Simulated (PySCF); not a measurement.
Geometry:
| atom | x (Å) | y (Å) | z (Å) |
| --- | --- | --- | --- |
| Sn1 | -1.490 | 0.041 | -1.483 |
| N2 | -1.262 | 0.026 | 0.954 |
| C3 | -1.436 | 0.008 | 2.093 |
| C4 | -1.661 | -0.014 | 3.522 |
| H5 | -2.740 | -0.071 | 3.722 |
| H6 | -1.258 | 0.900 | 3.980 |
| H7 | -1.166 | -0.890 | 3.967 |
| Cl8 | -1.176 | 0.059 | -3.821 |
| N9 | 0.948 | 0.045 | -1.280 |
| C10 | 2.087 | 0.006 | -1.444 |
| C11 | 3.518 | -0.043 | -1.655 |
| H12 | 3.728 | -0.070 | -2.734 |
| H13 | 3.937 | -0.944 | -1.186 |
| H14 | 3.993 | 0.848 | -1.219 |
| Cl15 | -3.824 | 0.016 | -1.140 |
| Cl16 | -1.130 | 2.349 | -1.095 |
| Cl17 | -1.098 | -2.268 | -1.122 |

Geometry: PBE0-D3(BJ)/def2-SVP; GIAO shifts from PySCF 2.14.0 with density-fitted response routines, gas phase, scalar relativity only through the core potential, averaged over equivalent atoms.

At KT2/pcSseg-1 (def2-TZVP on Sn) (278 basis functions, 2.8 min wall time on 1 thread of an Arm Neoverse N1, shared host):
| atoms | δ (ppm) |
| --- | --- |
| N2/N9 | 255.1 |
| C3/C10 | 103.7 |
| C4/C11 | 1.5 |
| H5/H6/H7/H12/H13/H14 | 2.08 |
| Cl16/Cl17 | 409.1 |
| Cl8/Cl15 | 334.3 |

References, each an isolated molecule treated in the same way: NH3 for 15N (σref 264.30); 13C (σref 183.22), 1H (σref 31.18) vs TMS; HCl for 35Cl (σref 942.74).

Q: Predict the values at PBE0/pcSseg-1 (def2-TZVP on Sn) on the same geometry.

A: 
```json
{"atoms": "N2/N9", "δ at PBE0/pcSseg-1 (def2-TZVP on Sn)": "270.8", "change": "+15.7"}
{"atoms": "C3/C10", "δ at PBE0/pcSseg-1 (def2-TZVP on Sn)": "115.9", "change": "+12.2"}
{"atoms": "C4/C11", "δ at PBE0/pcSseg-1 (def2-TZVP on Sn)": "1.1", "change": "-0.4"}
{"atoms": "H5/H6/H7/H12/H13/H14", "δ at PBE0/pcSseg-1 (def2-TZVP on Sn)": "2.07", "change": "-0.01"}
{"atoms": "Cl16/Cl17", "δ at PBE0/pcSseg-1 (def2-TZVP on Sn)": "328.1", "change": "-81.0"}
{"atoms": "Cl8/Cl15", "δ at PBE0/pcSseg-1 (def2-TZVP on Sn)": "254.6", "change": "-79.7"}
```

References, each an isolated molecule treated in the same way: 15N (σref 265.67) vs NH3; 13C (σref 184.41) and 1H (σref 31.27) against TMS; 35Cl (σref 943.27) vs HCl.

The largest change is at Cl16/Cl17 (chlorine bonded to Sn). Cost: 278 basis functions, 3.3 min wall time on 1 thread of an Arm Neoverse N1, shared host.

Sn is described by an effective core potential, so it has no shielding of its own here; spin–orbit effects on the atoms bonded to it, which can be large, are absent, and the values of these neighbours are rough. Experimental scales use liquid or dissolved standards, which lie at an offset from isolated NH3 (liquid NH3: subtract about 20 ppm). Unscaled 15N shifts of sp2 nitrogen come out 20 to 40 ppm too high even then.
